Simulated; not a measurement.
All-electron atom: Sc IV in [Ar].

Method: scalar-relativistic Kohn-Sham, PBE, spin-polarised, spherical densities, finite nucleus; Fermi nuclear charge, rms radius 3.5459 fm; computed with a radial shooting solver on a logarithmic mesh with Libxc functionals.

Energy parts (eV):
part                      energy
total                 -20746.460
kinetic                20905.897
electron-nucleus      -48704.317
Hartree                 8087.944
exchange-correlation   -1035.984

Orbitals (lengths in bohr, moments of r in powers of bohr; r(max) is where P^2 peaks; r(90%) holds 90 % of the orbital's charge):
orbital  occ.  eigenvalue (eV)  r(90%)      <r>   r(max)   <1/r>
1s          2        -4429.809   0.130  0.07305  0.04780   20.77
2s          2        -507.5311   0.534   0.3435   0.2836   4.296
2p          6        -421.4081   0.507   0.3077   0.2324   4.199
3s          2         -86.4298    1.57    1.056   0.9205   1.327
3p          6         -64.6025    1.72    1.129   0.9566   1.208
3d          0         -32.3011    2.24    1.360    1.010  0.9360
4s          0         -24.9238    3.91    2.719    2.496  0.4923

The highest occupied level is 3p at -64.603 eV. The electron density at the nucleus is 7296 e/bohr^3 (large components only). The density falls to 0.001 e/bohr^3 at r = 2.73 bohr. For comparison, the ionisation energy in NIST's Atomic Spectra Database is 73.489 eV (measured). In exact Kohn-Sham theory the highest level is minus the ionisation energy, but local and semilocal functionals leave it too shallow, through self-interaction and a potential that decays too fast; potentials with the right tail come closer.

The calculation behind this needed 0.12 s of wall time on one thread (processor not recorded).
